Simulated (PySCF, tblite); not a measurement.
Isomers of C7H13PSi, one GFN2-xTB conformer each. Single-point energies are computed at PBE0/pcSseg-1 (PySCF, gas phase, no added dispersion term), electronic only.

**Question.** Rank them by PBE0/pcSseg-1 energy, lowest first (kcal/mol).
A. `[SiH3:1][C:2]1=[CH:3][CH2:4][P:5]([CH:6]2[CH2:7][CH2:8]2)[CH2:9]1` with C4–P5–C6–C7 -169°, C2–C3–C4–P5 -14°, C3–C4–P5–C6 -78°, P5–C6–C7–C8 108°, C4–P5–C9–C2 -19°
B. `[CH3:1][CH2:2][CH2:3][p:4]1[cH:5][cH:6][c:7]([SiH3:8])[cH:9]1` with C1–C2–C3–P4 174°, C2–C3–P4–C5 168°
C. `[CH2:1]=[CH:2][C:3]1=[C:4]([SiH3:5])[CH2:6][CH2:7][P:8]1[CH3:9]` with C1–C2–C3–C4 -179°, C3–C4–C6–C7 -14°, C4–C6–C7–P8 21°, C6–C7–P8–C9 78°, C2–C3–P8–C7 -170°
D. `[CH3:1][CH2:2][c:3]1[cH:4][cH:5][c:6]([SiH3:7])[p:8]1[CH3:9]` with C1–C2–C3–C4 -108°
E. `[CH2:1]=[CH:2][P:3]1[CH2:4][CH2:5][C:6]([CH3:7])=[C:8]1[SiH3:9]` with C1–C2–P3–C4 124°, C2–P3–C4–C5 -78°, P3–C4–C5–C6 -26°, C4–C5–C6–C7 -163°, C2–P3–C8–C6 86°
F. `Cc1[pH]c([SiH3])c(C)c1C`
G. `[CH3:1][CH2:2][P:3]1[CH:4]=[CH:5][CH:6]([SiH3:7])[CH:8]=[CH:9]1` with C1–C2–P3–C4 80°, C2–P3–C4–C5 134°, C4–C5–C6–Si7 86°, C5–C6–C8–C9 35°, C2–P3–C9–C8 -135°
H. `[CH3:1][CH2:2][c:3]1[cH:4][c:5]([SiH3:6])[cH:7][p:8]1[CH3:9]` with C1–C2–C3–C4 105°
I. `[CH3:1][CH2:2][p:3]1[cH:4][cH:5][c:6]([CH3:7])[c:8]1[SiH3:9]` with C1–C2–P3–C4 78°

**Answer.** F (0.0), D (1.2), I (1.8), H (4.0), B (7.4), C (9.7), E (12.0), G (12.6), A (14.5).

As drawn, the highest has a three-membered ring, which the lowest lacks. Neighbours under 2.5 kcal/mol apart (Cc1[pH]c([SiH3])c(C)c1C and CCc1ccc([SiH3])p1C; CCc1ccc([SiH3])p1C and CCp1ccc(C)c1[SiH3]; CCp1ccc(C)c1[SiH3] and CCc1cc([SiH3])cp1C; CCCp1ccc([SiH3])c1 and C=CC1=C([SiH3])CCP1C; others) can change places with a better method, another conformer or zero-point energy. GFN2-xTB itself gives, in the same order: 0.0, 7.6, 8.0, 8.0, 12.5, 11.8, 16.4, 15.2, 12.2. Both levels put the same isomer lowest; measured from each level's own lowest isomer, the values differ by up to 6.4 kcal/mol (CCc1ccc([SiH3])p1C: 7.6 against 1.2).

**Question.** Which frontier levels, dipoles and rotational constants go with these structures?

**Answer.** 
```csv
SMILES,"HOMO (eV, PBE0/pcSseg-1)",LUMO (eV),dipole (D),"A, B, C (MHz)"
Cc1[pH]c([SiH3])c(C)c1C,-6.27,-0.99,2.16,"1736, 913.9, 612.8"
CCc1ccc([SiH3])p1C,-6.52,-1.30,1.61,"2273, 722.3, 634.5"
CCp1ccc(C)c1[SiH3],-6.60,-1.31,1.52,"1598, 927.1, 654.2"
CCc1cc([SiH3])cp1C,-6.50,-1.26,1.31,"1785, 747.0, 587.1"
CCCp1ccc([SiH3])c1,-6.78,-1.37,1.43,"2184, 572.9, 500.3"
C=CC1=C([SiH3])CCP1C,-6.39,-1.20,1.15,"1488, 999.7, 686.2"
C=CP1CCC(C)=C1[SiH3],-6.34,-0.58,2.47,"1320, 1120, 812.6"
CCP1C=CC([SiH3])C=C1,-5.98,-0.09,1.30,"2606, 682.3, 649.2"
[SiH3]C1=CCP(C2CC2)C1,-6.77,-0.12,0.92,"2163, 681.2, 615.3"
```

**Question.** What happens when harmonic zero-point energies from GFN2-xTB frequencies are added?

**Answer.** 
```json
{"SMILES": "Cc1[pH]c([SiH3])c(C)c1C", "ZPE (kcal/mol)": "106.0", "electronic (kcal/mol)": "0.0", "with ZPE (kcal/mol)": "0.0"}
{"SMILES": "CCc1ccc([SiH3])p1C", "ZPE (kcal/mol)": "107.2", "electronic (kcal/mol)": "1.2", "with ZPE (kcal/mol)": "2.4"}
{"SMILES": "CCp1ccc(C)c1[SiH3]", "ZPE (kcal/mol)": "107.1", "electronic (kcal/mol)": "1.8", "with ZPE (kcal/mol)": "3.0"}
{"SMILES": "CCc1cc([SiH3])cp1C", "ZPE (kcal/mol)": "107.1", "electronic (kcal/mol)": "4.0", "with ZPE (kcal/mol)": "5.1"}
{"SMILES": "CCCp1ccc([SiH3])c1", "ZPE (kcal/mol)": "107.6", "electronic (kcal/mol)": "7.4", "with ZPE (kcal/mol)": "9.0"}
{"SMILES": "C=CC1=C([SiH3])CCP1C", "ZPE (kcal/mol)": "106.8", "electronic (kcal/mol)": "9.7", "with ZPE (kcal/mol)": "10.5"}
{"SMILES": "C=CP1CCC(C)=C1[SiH3]", "ZPE (kcal/mol)": "107.0", "electronic (kcal/mol)": "12.0", "with ZPE (kcal/mol)": "13.0"}
{"SMILES": "CCP1C=CC([SiH3])C=C1", "ZPE (kcal/mol)": "107.4", "electronic (kcal/mol)": "12.6", "with ZPE (kcal/mol)": "14.0"}
{"SMILES": "[SiH3]C1=CCP(C2CC2)C1", "ZPE (kcal/mol)": "107.7", "electronic (kcal/mol)": "14.5", "with ZPE (kcal/mol)": "16.3"}
```

The zero-point energies span 1.7 kcal/mol. The order is unchanged.

**Question.** As an exercise, what shares would exp(−E/RT) give at 500 K from these electronic energies alone (no entropy, no degeneracies)?

**Answer.** RT = 0.994 kcal/mol: Cc1[pH]c([SiH3])c(C)c1C 68.1 %, CCc1ccc([SiH3])p1C 19.9 %, CCp1ccc(C)c1[SiH3] 10.8 %, CCc1cc([SiH3])cp1C 1.2 %, CCCp1ccc([SiH3])c1 under 0.1 %, C=CC1=C([SiH3])CCP1C under 0.1 %, C=CP1CCC(C)=C1[SiH3] under 0.1 %, CCP1C=CC([SiH3])C=C1 under 0.1 %, [SiH3]C1=CCP(C2CC2)C1 under 0.1 %.

Wall time of the runs with 22 atoms in the input, where recorded: PBE0/pcSseg-1 NMR shielding in PySCF (9 runs), 40 s to 2.7 min each. They ran on one thread of various Arm Neoverse processors (where recorded). Some hosts were shared with other jobs.
